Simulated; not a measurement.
Reactions of C6H16Sn, SMILES `C[CH](C)[SnH2][CH](C)C`.

Gas-phase electronic energies from the program, PBE0-D4/def2-TZVP geometries. CBS: MP2 limit from def2 TZ/QZ plus the TZ coupled-cluster correction, frozen cores. This one scheme is used for every species. Functionals use def2-TZVPP. B3LYP here is the variant with VWN-RPA as its local correlation; programs differ in this. def2 core potentials past Kr. For Ga, Ge, Sn outer-core shells are correlated without core-valence functions, which leaves a few kJ/mol of doubt a bond. Scalar relativity is left out up to krypton. Each species was taken in one conformer, which may not be the lowest.

```
                                                                                                reaction  CCSD(T)/CBS(def2) (kJ/mol)
                                      `C[CH](C)[SnH2][CH](C)C` + `CCO` → `C[CH](C)[SnH3]` + `CC(C)C(C)O`                           ?
`C[CH](C)[SnH2][CH](C)C` + `C[CH](C)[GaH][CH](C)C` → `C[CH](C)[Ga]([CH](C)C)[CH](C)C` + `C[CH](C)[SnH3]`                           3
                                        `C[CH](C)[SnH2][CH](C)C` + `CCO` → `C[CH](C)[SnH3]` + `CC(C)CCO`                           ?
                        `C[CH](C)[SnH2][CH](C)C` + `[NH2][GeH]` → `C[CH](C)[Ge][NH2]` + `C[CH](C)[SnH3]`                          -4
                                            `C[CH](C)[SnH2][CH](C)C` + NH₃ → `CC(C)N` + `C[CH](C)[SnH3]`                          42
               `C[CH](C)[SnH2][CH](C)C` + `CC(C)S[SiH3]` → `C[CH](C)[SnH]([CH](C)C)[CH](C)C` + `[SiH3]S`                         -22
                                         `C[CH](C)[SnH2][CH](C)C` + CH₃OH → `COC(C)C` + `C[CH](C)[SnH3]`                          35
```

Fill in the missing values. (An estimate is asked.)

The program gave: `C[CH](C)[SnH2][CH](C)C` + `CCO` → `C[CH](C)[SnH3]` + `CC(C)C(C)O`: -1.4 kJ/mol; `C[CH](C)[SnH2][CH](C)C` + `CCO` → `C[CH](C)[SnH3]` + `CC(C)CCO`: +13.5 kJ/mol.

Largest T1 diagnostic: 0.015, for `[NH2][GeH]`.

Wall-clock times of runs on species here (4 to 32 atoms): PBE0-D4/def2-TZVPP single point (16 runs), 0.46 to 9.5 s each on 2 to 11 threads, plus one NVIDIA H100 GPU for 7 of the runs; PBE0-D4/def2-TZVP vibrational analysis (9 runs), 7.5 s to 3.2 min each on 2 to 8 threads. They ran on various AMD EPYC and Arm Neoverse processors (where recorded). Some hosts and some GPUs were shared, and the program was a development build.
